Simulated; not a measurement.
Two isomers of CH9N3Si: A = `C[Si](N)(N)N`, B = `NCN[SiH2]N`.

Computed with an electronic-structure code on PBE0-D4/def2-TZVP structures; ΔE is electronic, products minus reactants. CCSD(T)/CBS adds triple-zeta CCSD(T) − MP2 to the extrapolated MP2 energy (def2 sets, frozen cores). DFT in def2-TZVPP. B3LYP here is the variant with VWN-RPA as its local correlation; programs differ in this. Each species was taken in one conformer, which may not be the lowest.

A:

Z-matrix (Å, degrees):
```
C
Si 1 1.869
H 1 1.092 2 110.8
H 1 1.092 2 110.8 3 120.1
H 1 1.095 2 111.8 3 -120.0
N 2 1.722 1 105.3 3 55.0
N 2 1.722 1 105.3 3 -175.4
N 2 1.714 1 119.3 3 -60.2
H 6 1.007 2 120.2 1 -179.5
H 6 1.007 2 120.1 1 35.8
H 7 1.007 2 120.1 1 179.3
H 7 1.007 2 120.1 1 -36.0
H 8 1.006 2 120.2 1 -73.8
H 8 1.006 2 120.2 1 73.8
```

B:

Z-matrix (Å, degrees):
```
C
N 1 1.434
N 1 1.450 2 109.9
H 1 1.099 2 112.5 3 -119.0
H 1 1.103 2 107.0 3 124.4
Si 2 1.715 1 125.7 3 -138.0
H 2 1.009 1 112.8 3 53.2
H 3 1.013 1 110.1 2 65.5
H 3 1.013 1 111.1 2 -174.6
N 6 1.717 2 120.9 1 -72.1
H 6 1.484 2 104.1 1 167.5
H 6 1.487 2 106.9 1 46.1
H 10 1.007 6 121.9 2 -66.9
H 10 1.007 6 120.8 2 83.7
```

Q: Which is lower in electronic energy at CCSD(T)/CBS, and by how much? (An estimate is asked.)

A: The calculation gave: A, by 214.8 kJ/mol.

Q: Give E(B) − E(A) in kJ/mol with HF/def2-TZVPP, B3LYP, r2SCAN-D4, MP2/def2-TZVPP, CCSD/def2-TZVPP, PBE0-D4, PBE-D4. (Estimate.)

A: the program gave: HF/def2-TZVPP 201.9, B3LYP 201.7, r2SCAN-D4 215.7, MP2/def2-TZVPP 217.9, CCSD/def2-TZVPP 209.6, PBE0-D4 206.0, PBE-D4 200.1. None reverses the order clearly.

Largest T1 diagnostic: 0.010.

From PBE to PBE0 (25 % exact exchange), in def2-TZVPP and without D4, E(B) − E(A) moves by +6.4 kJ/mol. In def2-TZVPP, CCSD(T) changes the Hartree–Fock value by +7.5 kJ/mol (the triples alone add −0.1 kJ/mol) and MP2 changes it by +16.0 kJ/mol.

Wall-clock times of runs on species here (14 atoms): PBE-D4/def2-TZVPP single point (2 runs), 2.6 to 2.9 s each; PBE0-D4/def2-TZVPP single point (2 runs), 2.9 to 3 s each; r2SCAN-D4/def2-TZVPP single point (2 runs), 3.9 to 4.9 s each; PBE0-D4/def2-TZVP relaxation (2 runs), 28 to 35 s each; PBE0-D4/def2-TZVP vibrational analysis, 2.9 min; CCSD(T)/def2-TZVPP single point (2 runs), 2.7 to 4.5 min each. They ran on 4 threads of Arm Neoverse V2 or Intel Xeon at 2.8 GHz. The hosts were shared, and the program was a development build.
